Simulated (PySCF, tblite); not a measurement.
Species: C7H7N.
Cartesian coordinates in Å at the GFN2-xTB level; atoms count from 1:
```xyz
15
C7H7N angstrom
C      2.785    0.107    0.400
C      1.772   -0.680    0.061
C      0.388   -0.225   -0.007
C     -0.633   -1.108   -0.369
C     -1.935   -0.645   -0.425
C     -2.185    0.684   -0.119
C     -1.105    1.484    0.229
N      0.137    1.052    0.284
H      2.611    1.141    0.643
H      3.800   -0.251    0.443
H      1.932   -1.722   -0.186
H     -0.402   -2.138   -0.601
H     -2.742   -1.308   -0.702
H     -3.185    1.087   -0.148
H     -1.244    2.530    0.476
```

Computed, not measured: PBE0/pcSseg-1 in PySCF (dipole) on a GFN2-xTB geometry, gas phase.

Masses are those of the commonest isotopes; rigid-rotor values at the optimised geometry. The values belong to one conformer with, in the numbering `[CH2:1]=[CH:2][c:3]1[cH:4][cH:5][cH:6][cH:7][n:8]1`, C1–C2–C3–C4 180°.

Question: Give the principal moments of inertia and the rotational constants in GHz.

Answer: Ia = 93.93, Ib = 305.15, Ic = 399.08 u·Å²; 505379 MHz·u·Å²/I gives 5380, 1656 and 1266 MHz, that is A = 5.3803, B = 1.6562, C = 1.2664 GHz.

Question: What kind of rotor is it?

Answer: An asymmetric top: κ = (2 × 1656 − 5380 − 1266)/(5380 − 1266) = -0.81.

Question: What does the inertial defect say?

Answer: Planar: Δ = Ic − Ia − Ib = 0.00 u·Å². For a rigid frame Δ = −2 Σ m c², so it vanishes when all atoms lie in the ab plane; here none is more than 0.01 Å from it.

Question: Where do the levels up to J = 2 lie, in K?

Answer: Above 0(0,0), as E/k:
J = 1: 1(0,1) 0.140, 1(1,1) 0.319, 1(1,0) 0.338
J = 2: 2(0,2) 0.419, 2(1,2) 0.581, 2(1,1) 0.637, 2(2,1) 1.173, 2(2,0) 1.175
The levels of one J sum to (2J + 1)J(J + 1)(A + B + C)/3.

Question: Which lines would a microwave search look for?

Answer: The dipole components are |μa| = 1.23 D, |μb| = 1.34 D, |μc| = 0.00 D; the mirror of this Cs structure is the ab plane, so μc vanishes by symmetry and there are no c-type lines. The squared components, which scale the intensities, stand as 0.84 : 1.00 (a : b). Some lines, for components of 0.1 D or more:

```tsv
type	branch	J(Ka,Kc)	MHz	lower level (cm⁻¹)
a	Q	1(1,0) ← 1(1,1)	390	0.222
a	Q	4(1,3) ← 4(1,4)	3889	1.038
b	Q	3(1,2) ← 3(0,3)	5214	0.580
b	Q	5(1,4) ← 5(0,5)	7582	1.430
b	Q	3(2,1) ← 3(1,2)	10750	0.754
a	R	4(3,2) ← 3(3,1)	11744	1.762
b	R	4(1,4) ← 3(0,3)	13732	0.580
a	R	5(2,4) ← 4(2,3)	14548	1.497
b	R	2(2,0) ← 1(1,1)	17826	0.222
b	Q	5(3,2) ← 5(2,3)	18915	2.014
b	R	3(3,0) ← 2(2,1)	28382	0.815
b	R	5(2,3) ← 4(1,4)	29266	1.038
b	Q	5(5,1) ← 5(4,2)	35211	3.557
```

Question: Estimate the classical rotational partition function at 10 K, 25 K and 50 K.

Answer: Point group Cs, symmetry number σ = 1; q = (√π/σ)·√((kT/h)³/(ABC)), k/h = 20836.6 MHz/K: 1590 at 10 K, 6270 at 25 K, 17700 at 50 K.

Its GFN2-xTB frequencies are all real (lowest 79 cm⁻¹). Constants of a rigid frame at the computed geometry: no zero-point averaging, no centrifugal distortion. Quadrupole hyperfine structure (14N) is left out.

Timing: one of the runs behind this, the PBE0/pcSseg-1 NMR shielding run (15 atoms in its input), needed 15 s of wall time on one thread (processor not recorded).
